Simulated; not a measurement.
All-electron atom: Yb4+ in [Kr] 4d10 4f12 5s2 5p5 6p1 (not the ground configuration). All-electron calculation, Dirac Kohn-Sham, PBEsol, spin-unpolarised, spherical densities, finite nucleus; open shells are shared between the two j in proportion to 2j + 1; Fermi nuclear charge, rms radius 5.3108 fm. Program: a radial shooting solver on a logarithmic mesh with Libxc functionals.

Normalised radial functions P(r) = r R(r) (large component), r in bohr:

r           5p1/2   4f7/2    6p1/2
0.002069   0.0110  0.0000   0.0049
0.002782   0.0158  0.0000   0.0070
0.00377    0.0232  0.0000   0.0103
0.00511    0.0345  0.0000   0.0152
0.00687    0.0509  0.0000   0.0225
0.00931    0.0753  0.0000   0.0333
0.01262    0.1096  0.0001   0.0484
0.01696    0.1527  0.0004   0.0675
0.02299    0.2029  0.0011   0.0896
0.03116    0.2454  0.0033   0.1083
0.04189    0.2529  0.0090   0.1116
0.05678    0.1881  0.0242   0.0828
0.07695    0.0236  0.0604   0.0099
0.1035    -0.2000  0.1358  -0.0888
0.1402    -0.3600  0.2819  -0.1587
0.19      -0.2616  0.5168  -0.1133
0.2555     0.1180  0.8092   0.0561
0.3462     0.5014  1.0856   0.2215
0.4655     0.4382  1.2091   0.1787
0.6309    -0.1508  1.1212  -0.0974
0.855     -0.8123  0.8698  -0.3597
1.15      -1.0427  0.5732  -0.3192
1.558     -0.7853  0.3045   0.0752
2.111     -0.3629  0.1228   0.5402
2.839     -0.1017  0.0357   0.7017
3.847     -0.0141  0.0060   0.4777
5.214     -0.0008  0.0005   0.1659
7.01      0.0000  0.0000   0.0272
9.501     0.0000  0.0000   0.0015

5p1/2: eigenvalue -85.428 eV, 3 radial nodes at r = 0.0796, 0.236, 0.592 bohr, <r> = 1.26 bohr, 90 % of the charge inside 1.82 bohr. 4f7/2: eigenvalue -64.241 eV, 0 radial nodes, <r> = 0.694 bohr, 90 % of the charge inside 1.17 bohr. 6p1/2: eigenvalue -30.734 eV, 4 radial nodes at r = 0.0794, 0.235, 0.575, 1.49 bohr, <r> = 2.92 bohr, 90 % of the charge inside 4.12 bohr.

Time and hardware: the calculation behind this took 0.16 s of wall time on one thread (processor not recorded).
